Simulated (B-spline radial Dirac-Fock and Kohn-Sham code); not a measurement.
Calculated with an atomic code on a B-spline grid, using relaxed Dirac-Fock hole states (ΔSCF) with Breit and QED corrections and a finite nucleus. Free neutral atoms.

Q: Order these X-ray lines by photon energy, lowest first.
A. Pu Lβ4
B. La Kα1
C. Cf Lγ1
D. Es Lγ2
E. Sm Kα1
F. Fm Lβ3

A: A (17555.7 eV), F (22169.4 eV), C (24111.9 eV), D (25098.7 eV), B (33439.3 eV), E (40116.3 eV).
